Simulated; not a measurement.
Reactions of C₃H₁₁BSi, SMILES `CB(C)C[SiH3]`.

Computed with an electronic-structure code on PBE0-D4/def2-TZVP structures; ΔE is electronic, products minus reactants. CCSD(T)/CBS is the MP2 limit (def2-TZVPP, def2-QZVPP) plus CCSD(T) − MP2 in def2-TZVPP, frozen cores. This one scheme is used for every species. DFT in def2-TZVPP. For Ga outer-core shells are correlated without core-valence functions, which leaves a few kJ/mol of doubt a bond. Scalar relativity is left out up to krypton. Each species was taken in one conformer, which may not be the lowest.

| reaction | PBE-D4 (kJ/mol) | B2PLYP (kJ/mol) | CCSD/CBS(def2) (kJ/mol) | HF/CBS(def2) (kJ/mol) |
| --- | --- | --- | --- | --- |
| `CB(C)C[SiH3]` + HCl → `CB(C)Cl` + `C[SiH3]` | -85 | -93 | -85 | -99 |
| `CB(C)C[SiH3]` + NH₃ → `CB(N)C[SiH3]` + CH₄ | -127 | -132 | -126 | -132 |
| `CB(C)C[SiH3]` + H₂S → `CB(S)C[SiH3]` + CH₄ | -94 | -91 | -86 | -82 |
| `CB(C)C[SiH3]` + `NN[SiH3]` → `NN([SiH3])[SiH3]` + `CB(C)C` | -33 | -44 | -42 | -50 |
| `CB(C)C[SiH3]` + HCl → `CB(C)CCl` + SiH₄ | 74 | 72 | 78 | 67 |
| `CB(C)C[SiH3]` + `[CH3][ZnH]` → `C[B](C)[ZnH]` + `CC[SiH3]` | 88 | 92 | 93 | 86 |
| `CB(C)C[SiH3]` + silanol → `CB(C)O[SiH3]` + `C[SiH3]` | -114 | -126 | -121 | -139 |
| `CB(C)C[SiH3]` + BH₃ → `BB(C)C` + `C[SiH3]` | 16 | 23 | 28 | 25 |
| `CB(C)C[SiH3]` + `O[CH2][GaH2]` → `CB(C)CO` + `[SiH3][CH2][GaH2]` | -17 | -16 | -17 | -17 |
| `CB(C)C[SiH3]` + `CSS` → `CSS[SiH3]` + `CB(C)C` | -46 | -46 | -45 | -46 |

(1) Give the CCSD(T)/CBS values in the same order. (Best estimate.)

Largest T1 diagnostic: 0.014, for `[CH3][ZnH]`.

Results:

(1) The program gave: -84, -126, -90, -42, 78, 94, -119, 29, -17, -46 kJ/mol.

Wall-clock times of runs on species here (2 to 16 atoms): PBE-D4/def2-TZVPP single point (26 runs), 0.2 to 5 s each on 2 to 4 threads; CCSD(T)/def2-QZVPP single point (6 runs), 0.95 to 12 s each on 2 threads; MP2/def2-QZVPP single point (17 runs), 4.3 to 50 s each on 2 to 4 threads; PBE0-D4/def2-TZVP vibrational analysis (23 runs), 1.5 s to 5.7 min each on 2 to 4 threads. They ran on various AMD EPYC, Arm Neoverse and Intel Xeon processors (where recorded). Some hosts were shared, so the times are rough. The program was a development build.
